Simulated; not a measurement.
Values are calculated unless marked as measured or tabulated.
Exchange energies: the exact (Fock) value of the Kohn-Sham orbitals and density-functional approximations, in hartree. Species: Sr+ [Kr] 5s1; C3+ [He] 2s1; B+ [He] 2s2; Sn3+ [Kr] 4d10 5s1. Level of theory: non-relativistic Kohn-Sham, r2SCAN, spin-polarised, spherical densities, point nucleus; meta-GGA in the generalised Kohn-Sham scheme (a radial shooting solver on a logarithmic mesh with Libxc functionals). Every spin shell is full or empty, so the densities are truly spherical. Functionals are evaluated on that one density, not self-consistently.

functional       Sr+       C3+        B+      Sn3+
exact       -101.810  -3.94907  -3.48886  -158.092
LDA          -96.258   -3.4219   -3.0347   -150.34
revPBE       -101.54   -3.9487   -3.4963   -157.59
PW91         -101.80   -3.9088   -3.4643   -158.02
B86b         -101.84   -3.9320   -3.4827   -158.03
EV93         -101.72   -4.1204   -3.6513   -157.61
TPSS         -101.65   -3.9628   -3.5050   -157.60
revTPSS      -100.95   -3.9579   -3.4983   -156.61
SCAN         -102.04   -3.9449   -3.4798   -158.34
r2SCAN       -101.77   -3.9432   -3.4777   -157.92
MVS          -101.85   -3.9401   -3.4735   -158.21

Run times: 4 timed runs behind this took 0.07 to 0.19 s of wall time each, on one thread (processor not recorded).
